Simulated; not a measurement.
Consider the ligand exchange at the Si–N bond: `C=N[SiH]([SiH3])Cl` + `BO` → `BO[SiH]([SiH3])Cl` + `C=N`.

Calculated with an electronic-structure code (gas phase, PBE0-D4/def2-TZVP geometries, no zero-point term in ΔE). CCSD(T)/CBS adds triple-zeta CCSD(T) − MP2 to the extrapolated MP2 energy (def2 sets, frozen cores). This one scheme is used for every species. Functionals use def2-TZVPP. One conformer a species, not always the lowest.

```tsv
species	ωB97M-V energy (Eh)
`C=N[SiH]([SiH3])Cl`	-1135.65311
`BO`	-101.90653
`BO[SiH]([SiH3])Cl`	-1142.94900
`C=N`	-94.62411
```

(1) Work out ΔE.

Largest T1 diagnostic among the species: 0.014.

## Answers

(1) ΔE = (-1142.94900) + (-94.62411) − (-1135.65311) − (-101.90653) = -0.01347 Eh = -35.4 kJ/mol. CCSD(T)/CBS gives -37.7 kJ/mol.

From PBE to PBE0 (25 % exact exchange), in def2-TZVPP and without D4, ΔE moves by −4.7 kJ/mol. In def2-TZVPP, CCSD(T) changes the Hartree–Fock value by +10.9 kJ/mol (the triples alone add +2.7 kJ/mol) and MP2 changes it by +14.9 kJ/mol.

Wall times of runs on species here (5 to 11 atoms): PBE0-D4/def2-TZVPP single point (4 runs), 0.65 to 4.2 s each; CCSD(T)/def2-TZVPP single point (4 runs), 2.5 s to 3.3 min each. They ran on 2 to 4 threads of Arm Neoverse V1 (where recorded). Some hosts were shared with other jobs. The program was a development build.
